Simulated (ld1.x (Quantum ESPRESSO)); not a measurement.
Scattering properties, TM potential for rhenium (Re)

| Item | Value |
| --- | --- |
| Element | rhenium |
| Generator | ld1.x (Quantum ESPRESSO) 7.5 |
| Type | norm-conserving Troullier–Martins (Kleinman–Bylander form) |
| Functional | LDA (PZ) |
| Relativity | scalar-relativistic |
| Frozen core | [Xe] 4f14 |
| Valence charge | 7 |
| Reference configuration | 5d5 6s2 6p0 |
| Partial waves | 6s (bound): rc 2.20 bohr; 6p (bound, empty): rc 3.65 bohr; 5d (bound): rc 2.60 bohr |
| Local potential | the d channel |
| Core correction | a·sin(br)/r model core, default radius (core density twice the valence density) |

The phase is arctan(r·u′/u) with u = r·R(r), unwrapped; energies in Ry, scanned from -2 to 5 Ry. A pole is an energy at which the radial function vanishes at the test radius. The pseudo phase is shifted by a multiple of π to meet the all-electron one at the reference energy, and phase errors are pseudo minus all-electron; the curves can meet again beyond the range given. Levels narrower than the energy grid can be missing from the lists of poles. Where the grid stepped over a known ghost or core level, its pole and its step of π were put in at the level’s energy.

```tsv
channel	radius (bohr)	reference energy (Ry)	poles, all-electron	poles, pseudo	unbroken range about the reference energy with phases within 0.05 rad	phase error 1 Ry above the reference energy (rad)
s	3.96	-0.45	-0.09, 3.28	-0.09, 3.12	below 1.2	-0.001
p	3.96	-0.11	0.69, 4.34	-0.12, 0.73, 4.25	-0.1 to 1.8	+0.013
d	3.96	-0.41	-0.34, 2.12	-0.34, 2.17	below 0.7	+0.026
```

Note: ghost states, extra bound levels that the all-electron valence spectrum of the same l lacks: s at -36.9 eV, p at -1.64 eV. A true bound ghost makes a file unfit for plane-wave use.

Phases in the d channel:

```
E (Ry)  all-electron  pseudo
 -2.00         1.392   1.392
 -1.76         1.379   1.379
 -1.52         1.364   1.364
 -1.28         1.343   1.343
 -1.04         1.313   1.313
 -0.80         1.257   1.258
 -0.56         1.041   1.042
 -0.32        -1.620  -1.619
 -0.08        -1.822  -1.821
  0.16        -1.942  -1.940
  0.40        -2.133  -2.124
  0.64        -2.616  -2.582
  0.88        -3.687  -3.629
  1.12        -4.278  -4.252
  1.36        -4.490  -4.476
  1.60        -4.595  -4.584
  1.84        -4.659  -4.650
  2.08        -4.706  -4.697
  2.32        -4.745  -4.736
  2.56        -4.783  -4.772
  2.80        -4.824  -4.810
  3.04        -4.875  -4.855
  3.28        -4.950  -4.917
  3.52        -5.094  -5.024
  3.76        -5.491  -5.273
  4.00        -6.705  -6.141
  4.24        -7.389  -7.218
  4.48        -7.592  -7.532
  4.72        -7.684  -7.653
  4.96        -7.737  -7.718
```

The calculation behind this took 1.8 s on one thread (processor not recorded).
